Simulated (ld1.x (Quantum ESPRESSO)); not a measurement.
rubidium (Rb): PAW pseudisation with PBE, scalar-relativistic reference atom.

ld1.x (Quantum ESPRESSO) 7.5 was run on this input:

```
&input
   title='Rb', zed=37., rel=1, dft='PBE', iswitch=3,
   config='[Kr] 4d0.5 4f-2 5s0.5 5p0',
   nld=4, rlderiv=4.90, eminld=-4.0, emaxld=5.0, deld=0.02
 /
 &inputp
   pseudotype=3, lpaw=.true., tm=.true., lloc=-1, rcloc=2.50,
   nlcc=.true.,
   which_augfun='BESSEL', rmatch_augfun=1.95,
   file_pseudopw='Rb.UPF', file_wfcaegen='ae.wfc', file_wfcncgen='nc.wfc', file_beta='beta', file_chi='chi', file_wfcusgen='us.wfc'
 /
8
4S  1  0   2.00   0.00  1.90  2.10  0.0
5S  2  0   0.50   0.00  1.90  2.10  0.0
4P  2  1   6.00   0.00  2.50  2.95  0.0
5P  3  1   0.00   0.00  2.50  2.95  0.0
4D  3  2   0.50   0.00  4.20  4.50  0.0
4D  3  2   0.00   5.30  4.20  4.50  0.0
4F  4  3  -2.00   0.30  3.10  3.90  0.0
4F  4  3  -2.00   2.50  3.10  3.90  0.0
 &test
   configts(1)='4s2 4p6 4d0.5 5s0.5 5p0'
 /
```

Command:

```bash
ld1.x < Rb.in > Rb.out
```

Output (shortened: banner, matrices, multipoles, cross overlaps and the repeated all-electron block are left out):

```
Program LD1 v.7.5
     --------------------------- All-electron run ----------------------------

     Rb
     scalar relativistic calculation

     atomic number is 37.00
     dft =PBE   lsd =0 sic =0 latt =0  beta=0.20 tr2=1.0E-14
     Exchange-correlation= PBE
                           (   1   4   3   4   0   0   0)
     mesh =1219 r(mesh) = 100.89517 a.u. xmin = -7.00 dx = 0.01250
     1 Ry =  13.60569312 eV, c = 137.03599908

     n l     nl                  e(Ry)          e(Ha)          e(eV)
     1 0     1S 1( 2.00)     -1105.0241      -552.5120    -15034.6188
     2 0     2S 1( 2.00)      -147.6605       -73.8302     -2009.0234
     2 1     2P 1( 6.00)      -130.9034       -65.4517     -1781.0314
     3 0     3S 1( 2.00)       -21.9603       -10.9801      -298.7846
     3 1     3P 1( 6.00)       -16.5856        -8.2928      -225.6589
     4 0     4S 1( 2.00)        -2.3998        -1.1999       -32.6515
     4 1     4P 1( 6.00)        -1.2287        -0.6143       -16.7173
     3 2     3D 1(10.00)        -7.6986        -3.8493      -104.7453
     4 2     4D 1( 0.50)        -0.0285        -0.0143        -0.3879
     5 0     5S 1( 0.50)        -0.1943        -0.0972        -2.6438
     5 1     5P 1( 0.00)        -0.0810        -0.0405        -1.1026

     final scf error:  8.9E-15 reached in  38 iterations

     Etot =   -5962.315180 Ry,   -2981.157590 Ha,  -81121.430648 eV

     Ekin =    6106.392001 Ry,    3053.196000 Ha,   83081.695654 eV
     Encl =  -14367.044965 Ry,   -7183.522483 Ha, -195473.604880 eV
     Eh   =    2499.631512 Ry,    1249.815756 Ha,   34009.219270 eV
     Exc  =    -201.293728 Ry,    -100.646864 Ha,   -2738.740693 eV

     normalization and overlap integrals

     s(1S/1S) =  1.000000  <r> =   0.0403  <r2> =    0.0022  r(max) =   0.0264
     s(2S/2S) =  1.000000  <r> =   0.1778  <r2> =    0.0373  r(max) =   0.1498
     s(2P/2P) =  1.000000  <r> =   0.1551  <r2> =    0.0294  r(max) =   0.1196
     s(3S/3S) =  1.000000  <r> =   0.5105  <r2> =    0.2994  r(max) =   0.4500
     s(3P/3P) =  1.000000  <r> =   0.5187  <r2> =    0.3145  r(max) =   0.4444
     s(4S/4S) =  1.000000  <r> =   1.4554  <r2> =    2.4165  r(max) =   1.2543
     s(4P/4P) =  1.000000  <r> =   1.7247  <r2> =    3.4551  r(max) =   1.4213
     s(3D/3D) =  1.000000  <r> =   0.5253  <r2> =    0.3382  r(max) =   0.3922
     s(4D/4D) =  1.000000  <r> =   8.9283  <r2> =  103.6428  r(max) =   6.6965
     s(5S/5S) =  1.000000  <r> =   5.1439  <r2> =   30.5417  r(max) =   4.2168
     s(5P/5P) =  1.000000  <r> =   7.6457  <r2> =   67.8569  r(max) =   6.2126

     ------------------------ End of All-electron run ------------------------

     --------------------- Generating PAW atomic setup --------------------

      Generating local potential from pseudized AE potential:
      Matching radius rcloc =   2.5000

      Local pseudo, rcloc= 2.494 Estimated cut-off energy=     3.98 Ry

      Computing core charge for nlcc:

       r > 0.93 : true rho core
       r < 0.93 : rho core = a sin(br)/r    a=  13.85  b=   2.91

      Integrated core pseudo-charge :   5.70
      Wfc-us  4S rcutus= 2.094  Estimated cut-off energy=    12.01 Ry
      Wfc-us  5S rcutus= 2.094  Estimated cut-off energy=    23.14 Ry
      Wfc-us  4P rcutus= 2.972  Estimated cut-off energy=     9.65 Ry
      Wfc-us  5P rcutus= 2.972  Estimated cut-off energy=    18.13 Ry
      Wfc-us  4D rcutus= 4.545  Estimated cut-off energy=     5.31 Ry
      Wfc-us  4D rcutus= 4.545  Estimated cut-off energy=     8.35 Ry
      Wfc-us  4F rcutus= 3.912  Estimated cut-off energy=     9.30 Ry
      Wfc-us  4F rcutus= 3.912  Estimated cut-off energy=    17.82 Ry

     Required augmentation: BESSEL   radius:    1.950000
     Suggested rho cutoff for augmentation:  39.95 Ry

     Estimated PAW energy = -239.772650 Ryd

     ------------------- End of pseudopotential generation -------------------

     Computing logarithmic derivative in   4.93006
     Computing logarithmic derivative in   4.93006
     Computing the partial wave expansion
     R is outside the sphere for l=    0 j= 0.00
     R is outside the sphere for l=    0 j= 0.00
     R is outside the sphere for l=    1 j= 0.00
     R is outside the sphere for l=    1 j= 0.00
     R is outside the sphere for l=    2 j= 0.00
     R is outside the sphere for l=    2 j= 0.00
     R is outside the sphere for l=    3 j= 0.00
     R is outside the sphere for l=    3 j= 0.00

     ---------------------- Testing the pseudopotential ----------------------

     Rb
     scalar relativistic calculation

     atomic number is 37.00   valence charge is  9.00
     dft = SLA  PW   PBX  PBC   lsd =0 sic =0 latt =0  beta=0.20 tr2=1.0E-14
     mesh =1219 r(mesh) = 100.89517 xmin = -7.00 dx = 0.01250

     n l     nl             e AE (Ry)        e PS (Ry)    De AE-PS (Ry)
     1 0     4S   1( 2.00)       -2.39984       -2.39984       -0.00000
     2 1     4P   1( 6.00)       -1.22870       -1.22870       -0.00000
     3 2     4D   1( 0.50)       -0.02851       -0.02851        0.00000
     2 0     5S   1( 0.50)       -0.19432       -0.19432        0.00000
     3 1     5P   1( 0.00)       -0.08104       -0.08104        0.00000

     eps = 7.3E-15  iter = 10

     Etot =   -5962.315180 Ry,   -2981.157590 Ha,  -81121.430648 eV
     Etotps =  -239.772649 Ry,    -119.886324 Ha,   -3262.273079 eV

     Ekin =      75.218257 Ry,      37.609129 Ha,    1023.396525 eV
     Encl =    -151.832914 Ry,     -75.916457 Ha,   -2065.792036 eV
     Ehrt =      38.135734 Ry,      19.067867 Ha,     518.863097 eV
     Ecxc =    -201.293726 Ry,    -100.646863 Ha,   -2738.740666 eV
     (Ecc =     -10.167692 Ry,      -5.083846 Ha,    -138.338502 eV)

     ---------------------- End of pseudopotential test ----------------------
```

The ghost test of this file was not conclusive. Its overlap operator is not positive definite in a basis up to 400 Ry (lowest eigenvalue s -1.12, p -4.74, f -11.14), so the file is unfit for use: the generalised eigenproblem breaks down once the basis is large enough, and its test numbers describe a broken file.

Generation and configuration tests took about 2.6 s on one core of a shared server CPU.
